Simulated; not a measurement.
Charge is removed step by step from the 4d down level of neutral neptunium, starting from [Kr] 4d(up 5, down 5) 4f14 5s2 5p6 5d10 5f4 6s2 6p6 6d1 7s2. All-electron calculation, scalar-relativistic Kohn-Sham, PBE, spin-polarised, spherical densities, finite nucleus; open shells are filled with parallel spins first (spin-orbit coupling, left out, can overturn this in heavy ions); Fermi nuclear charge, rms radius 5.7436 fm. Program: a radial shooting solver on a logarithmic mesh with Libxc functionals.

| removed (e) | E - E(0) (eV) | eigenvalue (eV) | E minus straight line (eV) |
|---|---|---|---|
| 0 | 0.000 | -760.59 | 0.000 |
| 0.1 | 76.081 | -763.79 | -1.488 |
| 0.2 | 152.48 | -767.03 | -2.655 |
| 0.3 | 229.21 | -770.30 | -3.496 |
| 0.4 | 306.27 | -773.61 | -4.008 |
| 0.5 | 383.66 | -776.95 | -4.188 |
| 0.6 | 461.38 | -780.33 | -4.032 |
| 0.7 | 539.45 | -783.73 | -3.539 |
| 0.8 | 617.85 | -787.15 | -2.704 |
| 0.9 | 696.60 | -790.61 | -1.525 |
| 1 | 775.69 | -794.09 | 0.000 |

Removing the whole electron costs 775.69 eV by Delta-SCF, against 760.59 eV from minus the eigenvalue at the starting occupation. Slater's transition state (half an electron removed) gives 776.95 eV. Integrating minus the eigenvalue over the occupation (Janak's theorem) gives 777.08 eV. In this scalar-relativistic scheme the density is built from large components alone, so the theorem holds only approximately. The mean slope of the eigenvalue, de/dn, is 33.5 eV per electron.

Run times: 11 timed runs behind this took 0.33 to 0.38 s of wall time each (median 0.34 s), on one thread (processor not recorded).
